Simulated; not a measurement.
Rb V, configuration [Ar] 3d10 4p3 5s2 (not the ground configuration). Method: Dirac Kohn-Sham, PBE, spin-unpolarised, spherical densities, point nucleus; open shells are shared between the two j in proportion to 2j + 1; computed with a radial shooting solver on a logarithmic mesh with Libxc functionals.

Normalised radial functions P(r) = r R(r) (large component), r in bohr:

| r | 3p1/2 | 3d3/2 | 4p3/2 |
|---|---|---|---|
| 0.002731 | 0.0072 | 0.0000 | 0.0017 |
| 0.00414 | 0.0140 | 0.0001 | 0.0037 |
| 0.006275 | 0.0278 | 0.0003 | 0.0082 |
| 0.009513 | 0.0553 | 0.0008 | 0.0175 |
| 0.01442 | 0.1089 | 0.0026 | 0.0365 |
| 0.02186 | 0.2074 | 0.0081 | 0.0724 |
| 0.03314 | 0.3712 | 0.0242 | 0.1336 |
| 0.05023 | 0.5970 | 0.0681 | 0.2200 |
| 0.07676 | 0.8027 | 0.1792 | 0.3009 |
| 0.1164 | 0.7498 | 0.4094 | 0.2823 |
| 0.1764 | 0.1710 | 0.7885 | 0.0555 |
| 0.2674 | -0.8316 | 1.2099 | -0.3273 |
| 0.4053 | -1.5018 | 1.3883 | -0.4884 |
| 0.6144 | -1.2241 | 1.1109 | -0.0568 |
| 0.9314 | -0.4947 | 0.5699 | 0.6821 |
| 1.412 | -0.0844 | 0.1602 | 0.9365 |
| 2.14 | -0.0042 | 0.0183 | 0.5072 |
| 3.244 | 0.0000 | 0.0006 | 0.1029 |
| 4.957 | 0.0000 | 0.0000 | 0.0048 |
| 7.515 | 0.0000 | 0.0000 | 0.0000 |

3p1/2: eigenvalue -300.81 eV, 1 radial node at r = 0.191 bohr, <r> = 0.510 bohr, 90 % of the charge inside 0.776 bohr. 3d3/2: eigenvalue -174.46 eV, 0 radial nodes, <r> = 0.517 bohr, 90 % of the charge inside 0.840 bohr. 4p3/2: eigenvalue -70.571 eV, 2 radial nodes at r = 0.188, 0.635 bohr, <r> = 1.45 bohr, 90 % of the charge inside 2.12 bohr.

The calculation behind this took 0.13 s of wall time on one thread (processor not recorded).
